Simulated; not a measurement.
Values are calculated unless marked as measured or tabulated.
Ionisation of the rutherfordium ion Rf+, [Rn] 5f14 6d1 7s2, to Rf2+, [Rn] 5f14 7s2, under several functionals. Dirac Kohn-Sham, spin-unpolarised, spherical densities, point nucleus; open shells are shared between the two j in proportion to 2j + 1; a radial shooting solver on a logarithmic mesh with Libxc functionals.

BP86: E(Rf+) (hartree) -38782.2571; Exc (hartree) -610.1864; IE (eV) 13.871; -e(HOMO) (eV) 9.121; <r> HOMO (bohr) 2.525; IE error (eV) -0.479
Wu-Cohen GGA: E(Rf+) (hartree) -38776.4652; Exc (hartree) -604.3470; IE (eV) 13.785; -e(HOMO) (eV) 9.026; <r> HOMO (bohr) 2.517; IE error (eV) -0.565
AM05: E(Rf+) (hartree) -38761.0707; Exc (hartree) -588.8209; IE (eV) 13.724; -e(HOMO) (eV) 8.960; <r> HOMO (bohr) 2.518; IE error (eV) -0.626
exchange-only B88: E(Rf+) (hartree) -38774.5887; Exc (hartree) -602.4484; IE (eV) 12.770; -e(HOMO) (eV) 8.090; <r> HOMO (bohr) 2.579; IE error (eV) -1.580
XLYP: E(Rf+) (hartree) -38782.0690; Exc (hartree) -609.9841; IE (eV) 13.629; -e(HOMO) (eV) 8.880; <r> HOMO (bohr) 2.543; IE error (eV) -0.721
PW91: E(Rf+) (hartree) -38781.5298; Exc (hartree) -609.4576; IE (eV) 13.771; -e(HOMO) (eV) 9.022; <r> HOMO (bohr) 2.528; IE error (eV) -0.579

NIST Atomic Spectra Database: 14.35 eV (theoretical). Closest: BP86. The Delta-SCF values span 1.10 eV, the total energies 21.19 hartree. The highest occupied level is 6d5/2. Spin polarisation and multiplet splitting are left out, so open shells lie too high by an amount that depends on their filling. Sharing an open shell by 2j + 1 raises it above the true ground level by a part of the spin-orbit splitting, which enters the differences from NIST.

Beside tabulated values, note that spin-unpolarised runs miss the spin-polarisation part of the exchange energy of open shells.

Cost: 12 timed runs behind this took 0.23 to 0.27 s of wall time each (median 0.25 s), on one thread (processor not recorded).
